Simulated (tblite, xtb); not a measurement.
C3H8N (SMILES [CH2]C(C)N), doublet, geometry from GFN2-xTB. Base run: GFN1-xTB (xtb).

Input for xtb:
```
$ xtb mol.xyz --gfn 1 --uhf 1 --json

# file mol.xyz
12

C     -0.62667224     1.28621302     0.14329601
C     -0.01933799    -0.03669344     0.39344739
C      1.43057375    -0.11714234    -0.07366094
N     -0.79208577    -1.07592181    -0.32245454
H     -0.42635380     1.79297116    -0.78303827
H     -1.47513026     1.61073911     0.71632173
H     -0.08000978    -0.29774481     1.45626300
H      2.04796456     0.56417111     0.50512215
H      1.50318320     0.15377893    -1.12483008
H      1.80094900    -1.13067584     0.05145895
H     -0.77226340    -0.89055284    -1.32089195
H     -1.76112015    -1.06549754    -0.02171849
```

Programs used: tblite, xtb; a row that names a program was run with it.

The base run was repeated with changes; each row names its change, and settings that it needs were set with it.

```csv
change,ΔE vs base (kcal/mol),dipole (D),G_solv (kcal/mol),SCF cycles
base,0.000,1.49,-,9
program = tblite; method = gfn1,0.000,-,-,-
program = tblite; method = gfn1; option = --spin-polarized,-6.67,-,-,-
gbsa = acetonitrile,-4.96,1.61,-5.22,9
etemp = 3000,-0.298,1.45,-,9
gbsa = methanol,-5.22,1.62,-5.43,9
etemp = 5000,-1.98,1.37,-,9
alpb = cs2,-2.53,1.54,-2.55,9
acc = 30,0.000,1.49,-,7
alpb = ether,-5.31,1.60,-5.54,9
acc = 1000,0.001,1.48,-,5
```

ALPB and GBSA are two models with their own fitted parameters for each solvent, which aren't always the measured dielectric constant.
